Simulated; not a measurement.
Reactions of C3H6AlBr (`CC(Br)=[CH][AlH2]`).

Gas-phase electronic energies from the program, PBE0-D4/def2-TZVP geometries. CCSD(T)/CBS adds triple-zeta CCSD(T) − MP2 to the extrapolated MP2 energy (def2 sets, frozen cores). This one scheme is used for every species. Double bonds are as drawn, so ΔE can hold a change between cis and trans. DFT in def2-TZVPP. Elements past krypton have def2 core potentials. For Br, I outer-core shells are correlated without core-valence functions, which leaves a few kJ/mol of doubt a bond. Scalar relativity is left out up to krypton. One conformer a species, not always the lowest.

| reaction | PBE-D4 (kcal/mol) | CCSD(T)/CBS(def2) (kcal/mol) |
| --- | --- | --- |
| `C/C(Br)=[CH]\[AlH2]` → `C/C=[C](\[AlH2])Br` | 2.5 | 1.7 |
| `C/C(Br)=[CH]\[AlH2]` + HCl → `C/C(Cl)=[CH]\[AlH2]` + HBr | 0.5 | 1.2 |
| `C/C(Br)=[CH]\[AlH2]` + `CCCI` → `[AlH2][CH2]CI` + `C/C=C(\C)Br` | 4.6 | 5.6 |
| `C/C(Br)=[CH]\[AlH2]` + `COC(C)(C)C` → `CC(C)(C)[O][AlH2]` + `C/C=C(\C)Br` | -39.7 | -42.4 |

Largest T1 diagnostic: 0.011, for `CC(C)(C)[O][AlH2]`.

Wall-clock times of runs on species here: CCSD(T)/def2-TZVPP single point (10 runs), 0.25 s to 6.3 min each. They ran on 2 to 4 threads of various AMD EPYC and Arm Neoverse processors (where recorded), plus one NVIDIA H100 GPU for 2 of the runs. Some shared hosts and GPUs; development build.
